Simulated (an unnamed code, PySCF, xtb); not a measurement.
Pulling on the Sb1–H2 bond in stibine (SMILES [SbH3]) (multiplicity 1 held, fragments rigid). Energies count from the point at 1.714 Å.
Geometry at that point (charge 0, multiplicity 1):
```xyz
4

Sb     0.000    -0.001     0.054
H     -0.904    -1.083    -0.920
H     -0.498     1.336    -0.897
H      1.394    -0.225    -0.917
```

Restricted levels (R-, RO-) in cc, def2 and unpolarised 6-31G sets keep to the state of the molecule at rest. U- levels take the lowest unrestricted solution at each point, which mixes spins at long bonds. Active spaces are followed from a long bond inwards. Curves can end on different states.

Cores are frozen in the correlated methods. Filled d and f shells under p-block atoms count as core. Rows in LANL2DZ carry no dispersion term and start afresh at each structure. LANL2DZ brings its own core potentials from Na on.

The values were computed with the unnamed code with Gaussian orbitals; PySCF for LANL2DZ rows; xtb for the GFN methods.  In def2 rows elements past Kr take small-core potentials, without spin–orbit coupling. The GFN methods have no spin term and hold the electronic entropy of 300 K.

| level | energy at R = 5.484 Å (kJ/mol) |
|---|---|
| GFN2-xTB | 299.3 |
| U-PBE/def2-TZVPP | 287.2 |
| R-B3LYP/LANL2DZ | 469.6 |
| R-wB97X-V/def2-TZVPP | 591.1 |
| R-MP2/def2-TZVPP | 384.1 |
| R-SCS-MP2/def2-TZVPP | 335.3 |
| R-CCSD(T)/def2-TZVPP | 238.7 |
| SC-NEVPT2 on CASSCF(2,2)/def2-TZVPP | [?] |
| FIC-MRCISD+Q on CASSCF(2,2)/def2-TZVPP | 288.6 |

Restricted coupled cluster breaks down at so long a bond, where CCSD(T) curves typically turn over, so the low R-CCSD(T) value of 238.7 kJ/mol is a failure of the method and not the bond's true energy.

### Question
Some entries are withheld; supply them.

### Answer

- SC-NEVPT2 on CASSCF(2,2)/def2-TZVPP, energy at R = 5.484 Å (kJ/mol): 273.3

Doubts at one or more of the structures used: a spin-contaminated determinant (U-PBE/def2-TZVPP); a restricted determinant that unrestricted orbitals would lower (R-wB97X-V/def2-TZVPP, R-MP2/def2-TZVPP, R-SCS-MP2/def2-TZVPP, R-CCSD(T)/def2-TZVPP); other coupled-cluster roots lie near (R-CCSD(T)/def2-TZVPP); T1 above 0.05 (R-CCSD(T)/def2-TZVPP).
